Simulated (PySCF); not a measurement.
Species: ZnMe(CF3), C2H3F3Zn (singlet state).
Bonds: Zn1–C2, Zn1–C6, C6–F7, C6–F8, C6–F9. Hydrogens: H3, H4, H5 on C2.

The closed-shell ground state was solved at several levels (PySCF, density fitting, gas phase, non-relativistic). Geometry: PBE0-D3(BJ)/def2-SVP; no solvent, vibrations or thermal averaging.

```csv
level,basis functions,total energy (Eh),HOMO (eV),LUMO (eV),gap (eV),dipole (D)
PBE0/pcSseg-1 (pcSseg-2 on Zn),173,-2156.3192,-7.94,-0.01,7.93,2.84
PBE/pcSseg-1 (pcSseg-2 on Zn),173,-2156.3101,-6.56,-0.79,5.77,2.60
PBE/pcJ-1 (pcSseg-1 on Zn),210,-2156.1121,-6.55,-0.84,5.71,2.61
B3LYP/pcSseg-1 (pcSseg-2 on Zn),173,-2157.0039,-7.71,-0.35,7.36,2.85
```

What might PBE0/def2-SVPD (167 basis functions) give for the same quantities?

Total energy -2155.8046 Eh, HOMO -8.04 eV, LUMO -0.67 eV, gap 7.37 eV, dipole 2.90 D.

Over all these levels, which gives the widest orbital gap and which the narrowest?

PBE0/pcSseg-1 (pcSseg-2 on Zn) (global hybrid, 25 % exact exchange) has the widest, 7.93 eV, and PBE/pcJ-1 (pcSseg-1 on Zn) (GGA) the narrowest, 5.71 eV. Functional and basis both differ between the two, so the spread mixes both effects.

In the pcSseg-1 (pcSseg-2 on Zn) basis, how does the gap go with the fixed share of exact exchange?

PBE (0 %) 5.77 eV; B3LYP (20 %) 7.36 eV; PBE0 (25 %) 7.93 eV. Each rise in the share widens the gap here.

How far do the dipole and the HOMO energy spread over the levels?

The dipole runs from 2.60 to 2.90 D (mean 2.76 D) and the HOMO from -8.04 to -6.55 eV.

Wall-clock times with 9 atoms in the input: B3LYP/pcSseg-1 Zn:pcSseg-2 NMR shielding, 16 s; PBE/pcSseg-1 Zn:pcSseg-2 NMR shielding, 22 s; PBE0/pcSseg-1 Zn:pcSseg-2 NMR shielding, 25 s; PBE/pcJ-1 Zn:pcSseg-1 indirect spin-spin coupling, 29 s; TDDFT PBE0/def2-SVPD, 37 s. They ran on one thread of Intel Xeon at 2.6 GHz. This isn't a like-for-like benchmark. The hosts were shared with other jobs.
